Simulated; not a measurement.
Values are calculated unless marked as measured or tabulated.
Sn II, configuration [Kr] 4d10 5s2 5p1. Code: a radial shooting solver on a logarithmic mesh with Libxc functionals. Model: non-relativistic Kohn-Sham, HCTH/407, spin-polarised, spherical densities, point nucleus; open shells are filled with parallel spins first (spin-orbit coupling, left out, can overturn this in heavy ions); relativity is left out, which matters for an element this heavy.

Local quantities along the radius. ELF = 1/(1 + alpha^2) is the electron localisation function; alpha = (tau - tau_W)/tau_unif compares the Pauli kinetic energy density with that of the uniform gas (summed over spins).

```
   r/bohr * ELF (the largest magnitude, 1, reaches the edge; | marks zero)
 0.001564 |                                                      *
 0.001806 |                                                      *
 0.002103 |                                                      *
 0.002428 |                                                      *
 0.002804 |                                                      *
 0.003265 |                                                      *
  0.00377 |                                                      *
 0.004354 |                                                      *
 0.005029 |                                                      *
 0.005854 |                                                      *
 0.006761 |                                                      *
 0.007808 |                                                      *
  0.00909 |                                                      *
   0.0105 |                                                      *
  0.01212 |                                                      *
  0.01411 |                                                     *
   0.0163 |                                                     *
  0.01882 |                                                    *
  0.02192 |                                                 *
  0.02531 |                                             *
  0.02923 |                                     *
  0.03403 |                          *
   0.0393 |                   *
  0.04539 |                *
  0.05284 |                  *
  0.06102 |                         *
  0.07047 |                                *
  0.08204 |                                      *
  0.09474 |                                        *
   0.1094 |                                      *
   0.1264 |                               *
   0.1471 |                      *
   0.1699 |                 *
   0.1962 |                    *
   0.2284 |                             *
   0.2638 |                                     *
   0.3047 |                                         *
   0.3547 |                                       *
   0.4096 |                             *
    0.473 |              *
   0.5507 |         *
    0.636 |                    *
   0.7345 |                                    *
   0.8551 |                                         *
   0.9875 |                                         *
     1.14 |                                   *
    1.328 |                          *
    1.533 |                 *
    1.771 |            *
    2.061 |              *
    2.381 |                      *
     2.75 |                               *
    3.175 |                                   *
    3.697 |                                *
    4.269 |                      *
     4.93 |          *
     5.74 |  *
    6.629 |*
    7.656 *
    8.912 *
```

On this mesh the ELF has minima near r = 0.045, 0.17, 0.55, 1.8 bohr, which separate the shells, and maxima near 0.095 (0.75), 0.30 (0.76), 0.86 (0.77), 3.2 (0.65).

Timing: the run behind this needed 0.28 s (wall time) on one thread of Arm Neoverse N1. The host was shared with other jobs, which can slow a run.
